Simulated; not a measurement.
Sc6+, configuration [He] 2s2 2p5 3s2 3p4 (not the ground configuration).

Calculated with a radial shooting solver on a logarithmic mesh with Libxc functionals: non-relativistic Kohn-Sham, Tao-Mo meta-GGA, spin-polarised, spherical densities, point nucleus; open shells are filled with parallel spins first; meta-GGA in the generalised Kohn-Sham scheme.

Energy parts (eV):
| part | energy |
|---|---|
| total | -19985.230 |
| kinetic | 19971.844 |
| electron-nucleus | -45504.251 |
| Hartree | 6481.831 |
| exchange-correlation | -934.654 |

Orbitals (lengths in bohr, moments of r in powers of bohr):
orbital	occ.	eigenvalue (eV)	<1/r>
1s up	1	-4548.469	20.55
1s down	1	-4544.568	20.56
2s up	1	-613.1433	4.356
2s down	1	-607.0835	4.338
2p up	3	-534.0952	4.281
2p down	2	-526.6391	4.265
3s up	1	-155.3633	1.465
3s down	1	-150.5421	1.450
3p up	3	-132.1738	1.387
3p down	1	-127.4929	1.373

The highest occupied level is 3p down at -127.49 eV. Summed over all electrons, <r^2> = 7.421 bohr^2, which gives a Langevin (diamagnetic) susceptibility term of -5.88 x 10^-6 cm^3/mol. The density falls to 0.001 e/bohr^3 at r = 2.32 bohr. Spin moment in Bohr magnetons: 3. The spin density at the nucleus is 1.284 e/bohr^3 (1s -2.410, 2s 2.753, 3s 0.941), a Fermi contact field of 67.3 T.

The calculation behind this took 0.1 s (wall time) on one thread (processor not recorded).
